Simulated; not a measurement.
# Nudged elastic band run: CH₅N₂Na

Input file:

```yaml
crystal:
  periodic: [false, false, false]
  atoms:
    - { symbol: "N", position_ang: [0.360971, 1.276732, -0.255024] }
    - { symbol: C, position_ang: [0.181009, -0.157852, -0.234769] }
    - { symbol: "N", position_ang: [0.375783, -0.705038, 1.089322] }
    - { symbol: Na, position_ang: [-1.906443, -0.967479, -1.406281] }
    - { symbol: H, position_ang: [0.427897, 1.610428, -1.215491] }
    - { symbol: H, position_ang: [-0.423335, 1.770968, 0.167662] }
    - { symbol: H, position_ang: [0.935719, -0.602651, -0.898847] }
    - { symbol: H, position_ang: [-0.407299, -0.505252, 1.709721] }
    - { symbol: H, position_ang: [0.455697, -1.719847, 1.043696] }
basis:
  gaussian: { orbitals: def2-SVP }
hamiltonian:
  xc: b3lyp
neb:
  order_check: false
  images: 7
  f_tol: 0.05
  max_iterations: 60
  initial_path: idpp
  final_atoms:
    - { symbol: "N", position_ang: [-0.11089659, 1.01994494, -0.71339196] }
    - { symbol: C, position_ang: [-0.10358676, -0.40996427, -0.21424584] }
    - { symbol: "N", position_ang: [0.31288713, -0.51668681, 1.16339826] }
    - { symbol: Na, position_ang: [-1.87632828, -0.18399336, -1.66452211] }
    - { symbol: H, position_ang: [0.84204395, 1.41757076, -0.74791492] }
    - { symbol: H, position_ang: [-0.56625257, 1.57685901, 0.01608687] }
    - { symbol: H, position_ang: [0.61935353, -0.9261708, -0.87775341] }
    - { symbol: H, position_ang: [-0.34729741, -1.02848674, 1.74231574] }
    - { symbol: H, position_ang: [1.23007599, -0.94906374, 1.29601637] }
```

Run as:

```bash
$ dft run input.yaml --threads 1 --pin off --max-ram 2048MiB --backend cpu --events-out ev --progress --plain --runs-dir out
```

Output, in part (warnings, iteration lines, the closing report on the highest movable image, with atoms numbered from 0):

```
NEB end point (image 0): max|allowed force component| = 1.299e-2 eV/Å (the criterion of neb.relax_end_points is 1.000e-2)
NEB end point (image 8): max|allowed force component| = 5.635e-3 eV/Å (the criterion of neb.relax_end_points is 1.000e-2)
NEB iter   1: max|band force component| = 1.211e0 eV/Å  barrier→ = 0.2589 eV  barrier← = 0.6240 eV  Δτ_max = 0.1435 Å  (250 SCF iters)
NEB iter   2: max|band force component| = 3.716e-1 eV/Å  barrier→ = 0.1477 eV  barrier← = 0.5129 eV  CI = image 3  Δτ_max = 0.1702 Å  (216 SCF iters)
NEB iter   3: max|band force component| = 4.246e-1 eV/Å  barrier→ = 0.1213 eV  barrier← = 0.4864 eV  CI = image 3  Δτ_max = 0.0868 Å  (217 SCF iters)
NEB iter   4: max|band force component| = 3.253e-1 eV/Å  barrier→ = 0.1071 eV  barrier← = 0.4723 eV  CI = image 3  Δτ_max = 0.0870 Å  (215 SCF iters)
NEB iter   5: max|band force component| = 3.383e-1 eV/Å  barrier→ = 0.0918 eV  barrier← = 0.4569 eV  CI = image 3  Δτ_max = 0.1728 Å  (213 SCF iters)
NEB iter   6: max|band force component| = 2.917e-1 eV/Å  barrier→ = 0.0721 eV  barrier← = 0.4372 eV  CI = image 3  Δτ_max = 0.1451 Å  (211 SCF iters)
NEB iter   7: max|band force component| = 2.197e-1 eV/Å  barrier→ = 0.0613 eV  barrier← = 0.4264 eV  CI = image 3  Δτ_max = 0.0421 Å  (212 SCF iters)
NEB iter   8: max|band force component| = 1.357e-1 eV/Å  barrier→ = 0.0570 eV  barrier← = 0.4221 eV  CI = image 3  Δτ_max = 0.0627 Å  (204 SCF iters)
NEB iter   9: max|band force component| = 4.187e-2 eV/Å  barrier→ = 0.0557 eV  barrier← = 0.4208 eV  CI = image 3  Δτ_max = 0.0000 Å  (404 SCF iters)
Total energy: -8508.61291458 eV, -312.6857572658 hartree
Atom 0 at     0.194616     1.210480    -0.336091 Å, force     0.010604     0.003506     0.006662 eV/Å
Atom 1 at     0.051813    -0.203891    -0.268456 Å, force    -0.015663     0.026851     0.002936 eV/Å
Atom 2 at     0.488123    -0.758839     1.017369 Å, force    -0.022449    -0.005686    -0.009390 eV/Å
Atom 3 at    -2.121197    -0.859875    -1.189338 Å, force    -0.010559     0.006541     0.004620 eV/Å
Atom 4 at     1.024251     1.632138    -0.742671 Å, force     0.019520    -0.024899    -0.002562 eV/Å
Atom 5 at    -0.591339     1.833194    -0.243710 Å, force    -0.022610    -0.026997     0.005564 eV/Å
Atom 6 at     0.672450    -0.689873    -1.041506 Å, force     0.019714    -0.000380     0.006269 eV/Å
Atom 7 at    -0.084351    -0.389892     1.777466 Å, force     0.001203     0.001651    -0.007899 eV/Å
Atom 8 at     0.365634    -1.773434     1.026925 Å, force     0.020242     0.019414    -0.006200 eV/Å
Dipole moment:    -0.602602    -0.086177    -0.269793 e Å
```

It converged. A vibrational analysis at the climbing image gives one clearly imaginary mode, 495i cm⁻¹: a first-order saddle point.

Final band (atoms are numbered from 1 in the order of the input):

```json
{"image": "0", "path coordinate (Å)": "0.00", "energy (kcal/mol)": "0.0", "N1–Na4 (Å)": "3.39", "height of N1 over the plane of its neighbours (Å)": "0.37"}
{"image": "1", "path coordinate (Å)": "0.38", "energy (kcal/mol)": "0.2", "N1–Na4 (Å)": "3.38", "height of N1 over the plane of its neighbours (Å)": "0.35"}
{"image": "2", "path coordinate (Å)": "0.76", "energy (kcal/mol)": "0.5", "N1–Na4 (Å)": "3.35", "height of N1 over the plane of its neighbours (Å)": "0.32"}
{"image": "3", "path coordinate (Å)": "1.14", "energy (kcal/mol)": "1.3", "N1–Na4 (Å)": "3.22", "height of N1 over the plane of its neighbours (Å)": "0.10"}
{"image": "4", "path coordinate (Å)": "1.60", "energy (kcal/mol)": "-4.0", "N1–Na4 (Å)": "3.04", "height of N1 over the plane of its neighbours (Å)": "-0.31"}
{"image": "5", "path coordinate (Å)": "2.06", "energy (kcal/mol)": "-6.2", "N1–Na4 (Å)": "2.80", "height of N1 over the plane of its neighbours (Å)": "-0.40"}
{"image": "6", "path coordinate (Å)": "2.52", "energy (kcal/mol)": "-7.6", "N1–Na4 (Å)": "2.51", "height of N1 over the plane of its neighbours (Å)": "-0.42"}
{"image": "7", "path coordinate (Å)": "2.98", "energy (kcal/mol)": "-8.2", "N1–Na4 (Å)": "2.38", "height of N1 over the plane of its neighbours (Å)": "-0.43"}
{"image": "8", "path coordinate (Å)": "3.44", "energy (kcal/mol)": "-8.4", "N1–Na4 (Å)": "2.34", "height of N1 over the plane of its neighbours (Å)": "-0.43"}
```

Run time: 2.8 min on 1 thread of Intel(R) Xeon(R) Platinum 8488C (Sapphire Rapids), on a shared host, peak memory 0.25 GiB.
